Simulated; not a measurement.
Calculated with an electronic-structure code (gas phase, PBE0-D4/def2-TZVP geometries, no zero-point term in ΔE). CCSD(T)/CBS adds triple-zeta CCSD(T) − MP2 to the extrapolated MP2 energy (def2 sets, frozen cores). This one scheme is used for every species. DFT in def2-TZVPP. B3LYP here is the variant with VWN-RPA as its local correlation; programs differ in this. Each species was taken in one conformer, which may not be the lowest. Close contacts that the SMILES don't draw, and that count in the energies: S···B 2.17 Å in `BC=S`.

Reaction (ligand exchange at a B–C bond): `BC=S` + `CO[SiH2]N` → `BN[SiH2]OC` + `C=S`

`BC=S`:

Z-matrix (Å, degrees):
```
B
S 1 2.172
C 1 1.526 2 48.2
H 1 1.196 2 111.9 3 -110.0
H 1 1.196 2 111.9 3 110.0
H 3 1.086 1 145.8 2 180.0
```

`CO[SiH2]N`:

Z-matrix (Å, degrees):
```
C
O 1 1.406
H 1 1.096 2 111.5
H 1 1.097 2 111.6 3 121.4
H 1 1.092 2 108.5 3 -119.3
Si 2 1.645 1 122.7 3 -65.4
N 6 1.706 2 116.5 1 62.3
H 6 1.489 2 109.1 1 -56.3
H 6 1.479 2 103.1 1 -177.3
H 7 1.005 6 122.3 2 -93.4
H 7 1.006 6 123.2 2 68.6
```

`BN[SiH2]OC`:

```xyz
13

B     1.503    0.580   -2.179
N     1.096    0.872   -0.872
Si    0.460   -0.255    0.277
O    -1.128    0.082    0.496
C    -1.901   -0.469    1.537
H     1.919    1.457   -2.881
H     1.430   -0.550   -2.569
H     1.161    1.836   -0.576
H     0.674   -1.617   -0.268
H     1.149   -0.102    1.589
H    -2.123   -1.526    1.351
H    -2.844    0.077    1.590
H    -1.395   -0.385    2.506
```

`C=S`:

Cartesian coordinates in Å:
```
C 0.047 0.034 -0.093
S -0.642 -0.464 1.262
H -0.115 1.035 -0.493
H 0.710 -0.605 -0.676
```

```json
{"level": "B3LYP-D4", "ΔE (kcal/mol)": "-25.2", "difference from CCSD(T)/CBS": "-0.2"}
{"level": "ωB97X-V", "ΔE (kcal/mol)": "-25.2", "difference from CCSD(T)/CBS": "-0.2"}
{"level": "ωB97M-V", "ΔE (kcal/mol)": "-24.5", "difference from CCSD(T)/CBS": "0.5"}
{"level": "PBE", "ΔE (kcal/mol)": "-19.7", "difference from CCSD(T)/CBS": "5.3"}
{"level": "r2SCAN", "ΔE (kcal/mol)": "-21.0", "difference from CCSD(T)/CBS": "4.0"}
{"level": "PBE0", "ΔE (kcal/mol)": "-21.9", "difference from CCSD(T)/CBS": "3.1"}
{"level": "B3LYP", "ΔE (kcal/mol)": "-25.3", "difference from CCSD(T)/CBS": "-0.3"}
{"level": "HF/def2-TZVPP", "ΔE (kcal/mol)": "-32.4", "difference from CCSD(T)/CBS": "-7.4"}
{"level": "MP2/def2-TZVPP", "ΔE (kcal/mol)": "-24.6", "difference from CCSD(T)/CBS": "0.4"}
{"level": "CCSD/def2-TZVPP", "ΔE (kcal/mol)": "-27.4", "difference from CCSD(T)/CBS": "-2.4"}
{"level": "CCSD(T)/def2-TZVPP", "ΔE (kcal/mol)": "-25.9", "difference from CCSD(T)/CBS": "-0.9"}
{"level": "HF/def2-QZVPP", "ΔE (kcal/mol)": "-32.5", "difference from CCSD(T)/CBS": "-7.5"}
{"level": "MP2/def2-QZVPP", "ΔE (kcal/mol)": "-24.2", "difference from CCSD(T)/CBS": "0.8"}
{"level": "SCS-MP2/def2-QZVPP", "ΔE (kcal/mol)": "-26.4", "difference from CCSD(T)/CBS": "-1.4"}
{"level": "HF/CBS(def2)", "ΔE (kcal/mol)": "-32.5", "difference from CCSD(T)/CBS": "-7.5"}
{"level": "MP2/CBS(def2)", "ΔE (kcal/mol)": "-23.8", "difference from CCSD(T)/CBS": "1.2"}
{"level": "CCSD(T)/CBS", "ΔE (kcal/mol)": "-25.0", "difference from CCSD(T)/CBS": "0"}
```

Largest T1 diagnostic among the species: 0.021, so the coupled-cluster value is less sure than usual.

In def2-TZVPP, CCSD(T) changes the Hartree–Fock value by +6.5 kcal/mol (the triples alone add +1.5 kcal/mol) and MP2 changes it by +7.8 kcal/mol. From PBE to PBE0 (25 % exact exchange), in def2-TZVPP and without D4, ΔE moves by −2.2 kcal/mol.

CCSD(T)/CBS has its own doubt, a few kJ/mol and more with outer-core shells, so smaller differences from it don't rank the levels.

Wall times of runs on species here (4 to 13 atoms): PBE0-D4/def2-TZVPP single point (4 runs), 0.6 to 3.4 s each on 2 to 4 threads; B3LYP-D4/def2-TZVPP single point (4 runs), 0.85 to 5.5 s each on 2 to 4 threads; CCSD(T)/def2-TZVPP single point (4 runs), 1.8 s to 4.2 min each on 2 to 4 threads, plus one NVIDIA H100 GPU for one of the runs; wB97M-V/def2-TZVPP single point (4 runs), 2.5 to 14 s each on 2 to 4 threads; PBE0-D4/def2-TZVP vibrational analysis (2 runs), 12 to 20 s each on 2 threads; MP2/def2-QZVPP single point, 42 s on 4 threads. They ran on various AMD EPYC, Arm Neoverse and Intel Xeon processors. The hosts and some GPUs were shared, and the program was a development build.
